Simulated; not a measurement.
Reactions of C$_{3}$H$_{7}$BSi, SMILES `BC([SiH3])C#C`.

Computed with an electronic-structure code on PBE0-D4/def2-TZVP structures; ΔE is electronic, products minus reactants. CCSD(T)/CBS adds triple-zeta CCSD(T) − MP2 to the extrapolated MP2 energy (def2 sets, frozen cores). DFT in def2-TZVPP. B3LYP here is the variant with VWN-RPA as its local correlation; programs differ in this. For As, Ga outer-core shells are correlated without core-valence functions, which leaves a few kJ/mol of doubt a bond. Scalar relativity is left out up to krypton. One conformer a species, not always the lowest.

| reaction | B3LYP-D4 (eV) |
| --- | --- |
| `BC([SiH3])C#C` + `N[AsH2]` → `B[AsH]N` + `C#CC[SiH3]` | 0.03 |
| `BC([SiH3])C#C` + `C1[SiH2]S1` → `C#C[SiH]1CS1` + `BC[SiH3]` | -0.61 |
| `BC([SiH3])C#C` + `CC(N)=O` → `BNC(C)=O` + `C#CC[SiH3]` | -1.02 |
| `BC([SiH3])C#C` + `C[NH][ZnH]` → `B[N](C)[ZnH]` + `C#CC[SiH3]` | -1.50 |
| `BC([SiH3])C#C` + `[O]1[SiH2][S][GaH]1` → `[SiH3][Ga]1[O][SiH2][S]1` + `BCC#C` | -0.20 |
| `BC([SiH3])C#C` + `N[SiH](F)Cl` → `N[Si](F)([SiH3])Cl` + `BCC#C` | 0.19 |

Problem. Give the CCSD(T)/CBS values in the same order. (An estimate is asked.)

Solution. Computed: 0.00, -0.63, -1.01, -1.48, -0.18, 0.26 eV.

Largest T1 diagnostic: 0.016, for `B[N](C)[ZnH]`.

Wall times of runs on species here: PBE0-D4/def2-TZVP vibrational analysis (13 runs), 45 s to 11 min each. They ran on 2 to 4 threads of various AMD EPYC, Arm Neoverse and Intel Xeon processors (where recorded), plus one NVIDIA H100 GPU for one of the runs. Some shared hosts and GPUs; development build.
